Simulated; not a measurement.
Neutral dubnium, configuration [Rn] 5f14 6d3 7s2.

Method: Dirac Kohn-Sham, PBE, spin-unpolarised, spherical densities, finite nucleus; open shells fill j = l - 1/2 first; Fermi nuclear charge, rms radius 5.96 fm (estimated from 0.836 A^(1/3) + 0.57 fm); computed with a radial shooting solver on a logarithmic mesh with Libxc functionals.

Energy parts (eV):
part                       energy
total                 -1080816.12
kinetic                1445544.57
electron-nucleus      -2903604.75
Hartree                 394039.33
exchange-correlation    -16795.27

Orbitals (lengths in bohr, moments of r in powers of bohr; <r^-3> diverges for s and p1/2):
| orbital | occ. | eigenvalue (eV) | <r> | <r^-3> |
|---|---|---|---|---|
| 1s1/2 | 2 | -161074.2 | 0.01106 | - |
| 2s1/2 | 2 | -31734.66 | 0.04547 | - |
| 2p1/2 | 2 | -30814.16 | 0.03592 | - |
| 2p3/2 | 4 | -23242.70 | 0.04810 | 57770 |
| 3s1/2 | 2 | -8336.470 | 0.1195 | - |
| 3p1/2 | 2 | -7897.913 | 0.1111 | - |
| 3p3/2 | 4 | -6094.559 | 0.1328 | 15220 |
| 3d3/2 | 4 | -5406.973 | 0.1136 | 2743 |
| 3d5/2 | 6 | -5075.061 | 0.1197 | 1929 |
| 4s1/2 | 2 | -2284.332 | 0.2570 | - |
| 4p1/2 | 2 | -2075.331 | 0.2531 | - |
| 4p3/2 | 4 | -1575.219 | 0.2937 | 4316 |
| 4d3/2 | 4 | -1247.588 | 0.2861 | 751.3 |
| 4d5/2 | 6 | -1161.682 | 0.2974 | 511.0 |
| 4f5/2 | 6 | -730.2150 | 0.2781 | 135.6 |
| 4f7/2 | 8 | -705.6831 | 0.2834 | 124.3 |
| 5s1/2 | 2 | -546.2026 | 0.5163 | - |
| 5p1/2 | 2 | -456.7616 | 0.5285 | - |
| 5p3/2 | 4 | -321.6385 | 0.6119 | 1157 |
| 5d3/2 | 4 | -191.0704 | 0.6598 | 176.4 |
| 5d5/2 | 6 | -171.3802 | 0.6871 | 117.3 |
| 5f5/2 | 6 | -24.0815 | 0.8895 | 19.28 |
| 5f7/2 | 8 | -20.7536 | 0.9166 | 17.15 |
| 6s1/2 | 2 | -82.2779 | 1.115 | - |
| 6p1/2 | 2 | -53.8956 | 1.222 | - |
| 6p3/2 | 4 | -31.3639 | 1.495 | 175.9 |
| 6d3/2 | 3 | -3.2130 | 2.467 | 10.47 |
| 6d5/2 | 0 | -2.1458 | 2.770 | 5.880 |
| 7s1/2 | 2 | -6.1057 | 3.167 | - |

The highest occupied level is 6d3/2 at -3.213 eV. Summed over all electrons, <r^2> = 86.46 bohr^2, which gives a Langevin (diamagnetic) susceptibility term of -68.5 x 10^-6 cm^3/mol. For comparison, the ionisation energy in NIST's Atomic Spectra Database is 6.8 eV (theoretical). In exact Kohn-Sham theory the highest level is minus the ionisation energy, but local and semilocal functionals leave it too shallow, through self-interaction and a potential that decays too fast; potentials with the right tail come closer.

Beside tabulated values, note that spin-unpolarised runs miss the spin-polarisation part of the exchange energy of open shells.

The run behind this took 0.31 s on one thread (processor not recorded).
